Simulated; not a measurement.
A nucleus of charge 88.6 with 87 electrons, configuration [Rn] 7s1.

Method: scalar-relativistic Kohn-Sham, r2SCAN, spin-unpolarised, spherical densities, finite nucleus; meta-GGA in the generalised Kohn-Sham scheme; Fermi nuclear charge, rms radius 5.7211 fm; computed with a radial shooting solver on a logarithmic mesh with Libxc functionals.

Energy parts (hartree):
| part | energy |
|---|---|
| total | -25400.9138 |
| kinetic | 29407.5228 |
| electron-nucleus | -63872.9489 |
| Hartree | 9506.0133 |
| exchange-correlation | -441.5010 |

Orbitals (lengths in bohr, moments of r in powers of bohr):
| orbital | occ. | eigenvalue (hartree) | <r^4> |
|---|---|---|---|
| 1s | 2 | -3894.243 | 2.391e-07 |
| 2s | 2 | -719.2413 | 0.00003333 |
| 2p | 6 | -605.0648 | 0.00002931 |
| 3s | 2 | -179.7946 | 0.001178 |
| 3p | 6 | -147.6542 | 0.001371 |
| 3d | 10 | -118.0078 | 0.001058 |
| 4s | 2 | -45.05264 | 0.02436 |
| 4p | 6 | -34.49765 | 0.03330 |
| 4d | 10 | -23.24364 | 0.04278 |
| 4f | 14 | -11.13442 | 0.05420 |
| 5s | 2 | -9.89388 | 0.4809 |
| 5p | 6 | -6.72698 | 0.7950 |
| 5d | 10 | -3.23086 | 1.805 |
| 6s | 2 | -1.83010 | 12.80 |
| 6p | 6 | -1.08871 | 29.71 |
| 7s | 1 | -0.42209 | 441.3 |

The highest occupied level is 7s at -11.486 eV. The electron density at the nucleus is 5.103e+06 e/bohr^3 (large components only). The density falls to 0.001 e/bohr^3 at r = 4.67 bohr.

The run behind this took 0.15 s on one thread (processor not recorded).
